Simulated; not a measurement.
Results of a calculation; reference values are marked as such.
Q: These are the eigenvalues of the occupied orbitals of an atom or ion with whole-number occupations (hartree). Level of theory: scalar-relativistic Kohn-Sham, PBE, spin-polarised, spherical densities, finite nucleus; Fermi nuclear charge, rms radius of each element as measured or else 0.836 A^(1/3) + 0.57 fm (a radial shooting solver on a logarithmic mesh with Libxc functionals).

1s up: -4683.359
1s down: -4683.119
2s up: -1114.330
2s down: -1114.063
2p up: -974.6607
2p down: -974.4128
3s up: -458.4186

Which element is it, and in what charge state? The configuration may be excited. Open shells, if any, are filled with parallel spins first.

A: Z = 93, neptunium, charge +82: Np82+ in [Ne] 3s1. The list shows which subshells hold electrons but not how many an open one holds; the 1s level, -4683.4 hartree, gives Z - s = 96.8 by -(Z - s)^2/2, which with screening and relativity narrows Z to a few neighbours, and the depths of the outer levels then fix element, charge and occupations together.

The run behind this took 0.08 s (wall time) on one thread (processor not recorded).
